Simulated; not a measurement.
A set of 12 reactions (ligand exchange), with CCSD(T)/CBS values in kJ/mol:

```csv
reaction,ΔE
`[F][Mg][O][SiH3]` + `[SiH3]P` → `[SiH3]P[SiH3]` + `[OH][Mg][F]`,92.8
`C=C(F)[SiH2][SeH]` + HCl → `C=C(F)[SiH2]Cl` + H₂Se,-30.1
`C[Si]N` + HCl → `N[Si]Cl` + CH₄,-148.3
`C=N[SiH]([SiH3])Cl` + CH₃NH₂ → `CN[SiH]([SiH3])Cl` + `C=N`,-14.8
`O[Si](O)(O)S` + H₂Te → `O[Si](O)(S)[TeH]` + H₂O,52.1
`[F][Mg][O][SiH3]` + CH₃OH → `C[O][Mg][O][SiH3]` + H–F,54.9
`[NH2][Mg][OH]` + NH₃ → `[NH2][Mg][NH2]` + H₂O,61.2
`[CH3][SnH]([OH])[F]` + `CC(C)(C)N` → `[CH3][SnH]([F])[NH]C(C)(C)C` + H₂O,21.5
`[CH3][AlH][SnH2][SiH3]` + `OCS` → `OCS[SiH3]` + `[CH3][AlH][SnH3]`,-25.5
`O[SiH2]S[SiH3]` + `OCS` → `OCS[SiH3]` + `O[SiH2]S`,0.7
`[Cl][Ti]([Cl])([Cl])[I]` + HCl → `[Cl][Ti]([Cl])([Cl])[Cl]` + HI,0.5
`[SiH3]C([SiH3])(Cl)Cl` + `O[SiH](Cl)Cl` → `[SiH3]O[SiH](Cl)Cl` + `[SiH3]C(Cl)Cl`,-105.1
```

Gas-phase electronic energies from the program, PBE0-D4/def2-TZVP geometries. CCSD(T)/CBS adds triple-zeta CCSD(T) − MP2 to the extrapolated MP2 energy (def2 sets, frozen cores). This one scheme is used for every species. Functionals use def2-TZVPP. Elements past krypton have def2 core potentials. For I, Mg, Se, Sn, Te, Ti outer-core shells are correlated without core-valence functions, which leaves a few kJ/mol of doubt a bond. Scalar relativity is left out up to krypton. Each species was taken in one conformer, which may not be the lowest.

(1) Give the mean, mean absolute and largest difference (level minus CCSD(T)/CBS, kJ/mol) for: PBE-D4, PBE0-D4, ωB97X-V, ωB97M-V, B2PLYP, r2SCAN, PBE0, HF/def2-TZVPP, SCS-MP2/def2-TZVPP, CCSD/def2-TZVPP, CCSD(T)/def2-TZVPP, SCS-MP2/def2-QZVPP, HF/CBS(def2), CCSD/CBS(def2). (Estimate.)

The largest T1 diagnostic in the set is 0.025, for `[Cl][Ti]([Cl])([Cl])[Cl]` (customary mark 0.02).

CCSD(T)/CBS is a level of theory with its own doubt, and the functionals carry their triple-zeta basis error, so these figures describe this set and don't rank the functionals.

## Answers

(1) The calculation gave: 
| level | mean | mean absolute | largest |
| --- | --- | --- | --- |
| PBE-D4 | -0.6 | 7.0 | -21.7 |
| PBE0-D4 | -0.6 | 4.4 | -15.6 |
| ωB97X-V | 0.3 | 5.1 | -14.4 |
| ωB97M-V | -0.1 | 4.8 | -13.0 |
| B2PLYP | 2.1 | 6.1 | 16.7 |
| r2SCAN | 0.7 | 6.2 | 16.1 |
| PBE0 | 0.6 | 4.9 | 16.2 |
| HF/def2-TZVPP | 2.5 | 16.5 | 35.2 |
| SCS-MP2/def2-TZVPP | 1.6 | 4.2 | 9.8 |
| CCSD/def2-TZVPP | 1.2 | 4.6 | 16.6 |
| CCSD(T)/def2-TZVPP | 1.1 | 2.5 | 11.8 |
| SCS-MP2/def2-QZVPP | 1.1 | 3.9 | 8.0 |
| HF/CBS(def2) | 2.9 | 17.5 | -36.9 |
| CCSD/CBS(def2) | 0.1 | 2.6 | -7.2 |

Wall times of runs on species here (2 to 22 atoms): PBE-D4/def2-TZVPP single point (41 runs), 0.2 to 6.5 s each on 2 to 6 threads, plus one NVIDIA H100 GPU for one of the runs; wB97X-V/def2-TZVPP single point (41 runs), 0.4 to 16 s each on 2 to 6 threads, plus one NVIDIA H100 GPU for one of the runs; MP2/def2-QZVPP single point (27 runs), 2.5 to 43 s each on 2 to 6 threads, plus one NVIDIA H100 GPU for one of the runs; PBE0-D4/def2-TZVP vibrational analysis (33 runs), 0.8 s to 6.6 min each on 2 to 4 threads. They ran on various AMD EPYC, Arm Neoverse and Intel Xeon processors (where recorded). Some hosts and some GPUs were shared, so the times are rough. The program was a development build.
